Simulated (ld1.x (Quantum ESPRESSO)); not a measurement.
Cutoff test, plutonium (Pu), TM semilocal

| Quantity | Value |
| --- | --- |
| Element | plutonium (Pu) |
| Generator | ld1.x (Quantum ESPRESSO) 7.5 |
| Type | norm-conserving Troullier–Martins (semilocal form) |
| Functional | PBEsol |
| Relativity | scalar-relativistic |
| Frozen core | [Xe] 4f14 5d10 |
| Valence charge | 16 |
| Reference configuration | 5f5 6s2 6p6 6d0 7s0 7p0 (charge +3) |
| Partial waves | 6p (bound): rc 1.60 bohr; 6d (bound, empty): rc 3.85 bohr; 5f (bound): rc 1.60 bohr; 6s (bound): rc 2.15 bohr |
| Local potential | the s channel |
| Core correction | Bessel-smoothed model core inside 1.40 bohr |

The pseudo-atom Hamiltonian at the reference potential is diagonalised in spherical Bessel functions j_l(qr) that vanish at 20 bohr, with q² up to the cutoff. All-electron valence levels (Ry): 6p -3.5108, 7p -1.1862, 6d -1.6702, 5f -2.0856, 6s -5.5462, 7s -1.6490.

Q: How do the lowest levels (Ry) of each channel move with the cutoff, and are there ghosts?

A:

```json
{"cutoff (Ry)": "8", "p #1": "-3.3834", "p #2": "-1.1615", "d #1": "-1.6569", "f #1": "-0.7735", "f #2": "-0.4405", "s #1": "-5.4071", "s #2": "-1.7990", "s #3": "-0.8438", "Σ f·Δε (mRy)": "7602.6"}
{"cutoff (Ry)": "18", "p #1": "-3.4633", "p #2": "-1.1775", "d #1": "-1.6702", "f #1": "-0.9189", "f #2": "-0.4962", "s #1": "-5.5370", "s #2": "-1.8152", "s #3": "-0.8521", "Σ f·Δε (mRy)": "6136.6"}
{"cutoff (Ry)": "35", "p #1": "-3.5063", "p #2": "-1.1897", "d #1": "-1.6702", "f #1": "-1.3365", "f #2": "-0.5862", "s #1": "-5.5442", "s #2": "-1.8220", "s #3": "-0.8558", "Σ f·Δε (mRy)": "3776.2"}
{"cutoff (Ry)": "60", "p #1": "-3.5105", "p #2": "-1.1905", "d #1": "-1.6702", "f #1": "-1.9112", "f #2": "-0.6405", "s #1": "-5.5461", "s #2": "-1.8231", "s #3": "-0.8563", "Σ f·Δε (mRy)": "873.6"}
{"cutoff (Ry)": "100", "p #1": "-3.5107", "p #2": "-1.1906", "d #1": "-1.6702", "f #1": "-2.0839", "f #2": "-0.6518", "s #1": "-5.5462", "s #2": "-1.8232", "s #3": "-0.8563", "Σ f·Δε (mRy)": "8.2"}
{"cutoff (Ry)": "160", "p #1": "-3.5108", "p #2": "-1.1906", "d #1": "-1.6702", "f #1": "-2.0855", "f #2": "-0.6520", "s #1": "-5.5462", "s #2": "-1.8232", "s #3": "-0.8563", "Σ f·Δε (mRy)": "0.2"}
{"cutoff (Ry)": "400", "p #1": "-3.5108", "p #2": "-1.1906", "d #1": "-1.6702", "f #1": "-2.0856", "f #2": "-0.6520", "s #1": "-5.5462", "s #2": "-1.8232", "s #3": "-0.8563", "Σ f·Δε (mRy)": "0.0"}
```

Result: no extra level below or beside the all-electron valence levels (p, d, f, s tested); the semilocal form is local in each channel, so this says nothing of the separable form that plane-wave codes build from it; 10 mRy is reached at 100 Ry and 1 mRy at 120 Ry.

1 of 7 tests not solved or not reliable.

The calculation behind this needed 2.6 s (wall time) on one thread (processor not recorded).
